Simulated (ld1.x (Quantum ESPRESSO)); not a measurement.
## Configuration tests for plutonium (Pu) (ultrasoft)

```
Element                 : plutonium
Generator               : ld1.x (Quantum ESPRESSO) 7.5
Type                    : ultrasoft
Functional              : PBE
Relativity              : scalar-relativistic
Frozen core             : [Xe] 4f14 5d10
Valence charge          : 16
Reference configuration : 5f6 6s2 6p6 6d0 7s2 7p0
Partial waves           : 6s (bound): rcut 2.35, rcutus 2.75 bohr; 7s (bound): rcut 2.35, rcutus 2.75 bohr; 6p (bound): rcut 2.30, rcutus 2.40 bohr; 7p (bound, empty): rcut 2.30, rcutus 2.40 bohr; 6d (bound, empty): rcut 2.80, rcutus 3.30 bohr; 6d channel at 0.3 Ry: rcut 2.80, rcutus 3.30 bohr; 5f (bound): rcut 1.40, rcutus 1.85 bohr; 5f channel at 1.4 Ry: rcut 1.40, rcutus 1.85 bohr
Local potential         : all-electron potential smoothed inside 2.20 bohr (lloc = -1)
Core correction         : a·sin(br)/r model core inside 1.10 bohr
Augmentation charge     : built from norm-conserving waves at rcut, not smoothed further
```

Energies are relative to the spin-unpolarised reference configuration 5f6 6s2 6p6 6d0 7s2 7p0; without spin polarisation the order of configurations can differ from experiment. Not all tests gave a result: test run stopped at test 4 of 7 (negative rho).

Its overlap operator is not positive definite in a basis up to 400 Ry (lowest eigenvalue s -0.07), so the file is unfit for use: the generalised eigenproblem breaks down once the basis is large enough, and its test numbers describe a broken file.

| valence configuration | charge | ΔE all-electron (eV) | error AE − PS (meV) |
| --- | --- | --- | --- |
| 5f6 6s2 6p6 6d0 7s1 7p0 | +1 | 6.327 | +876 |
| 5f6 6s2 6p6 6d0 7s0 7p0 | +2 | 18.047 | +2623 |
| 5f5 6s2 6p6 6d0 7s0 7p0 | +3 | 39.710 | +3404 |

Levels in the configuration 5f6 6s2 6p6 6d0 7s0 7p0:

```tsv
level	all-electron (eV)	pseudo (eV)
5f	-15.214	-15.095
6s	-62.414	-62.274
6p	-35.737	-35.614
```

These tests converged, but a pseudo level misses the all-electron one widely, so the file describes the atom poorly there or has found another state: 5f6 6s2 6p6 6d0 7s0 7p0: empty 7s by 2.3 eV; 5f5 6s2 6p6 6d0 7s0 7p0: empty 7s by 3.4 eV.

An occupied level of the Bessel-basis test differs from the generator's by 0.32 Ry, so cutoffs and ghosts were not judged.  The potential misses its own reference levels by up to 1.5 eV, so it is not fit for use.

The calculation behind this took 2.8 s (wall time) on one thread (processor not recorded).
